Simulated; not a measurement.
The numbers below are computed, except where a source is named.
Species: Ti4+. Configuration: [Ar] (the NIST ground configuration). Level of theory: Dirac Kohn-Sham, PBE, spin-unpolarised, spherical densities, point nucleus; speed of light set to 116.481 atomic units (0.85 times the physical value, a model run) (a radial shooting solver on a logarithmic mesh with Libxc functionals).

Normalised radial functions P(r) = r R(r) (large component), r in bohr:

r           2s1/2    3s1/2
0.008237   0.4240   0.1620
0.01162    0.5492   0.2098
0.01652    0.6899   0.2632
0.0233     0.8169   0.3109
0.03314    0.8893   0.3367
0.04712    0.8278   0.3091
0.06646    0.5499   0.1956
0.0945    -0.0163  -0.0306
0.1333    -0.7851  -0.3260
0.1895    -1.5316  -0.5700
0.2674    -1.8438  -0.5395
0.3802    -1.5259  -0.0875
0.5406    -0.8262   0.6242
0.7625    -0.2737   1.1029
1.084     -0.0445   1.0021
1.529     -0.0030   0.5278
2.175     -0.0001   0.1463
3.068     0.0000   0.0187

2s1/2: eigenvalue -594.73 eV, 1 radial node at r = 0.0937 bohr, <r> = 0.324 bohr, 90 % of the charge inside 0.503 bohr. 3s1/2: eigenvalue -114.25 eV, 2 radial nodes at r = 0.0908, 0.398 bohr, <r> = 0.972 bohr, 90 % of the charge inside 1.44 bohr.

Time and hardware: the run behind this needed 0.07 s of wall time on one thread (processor not recorded).
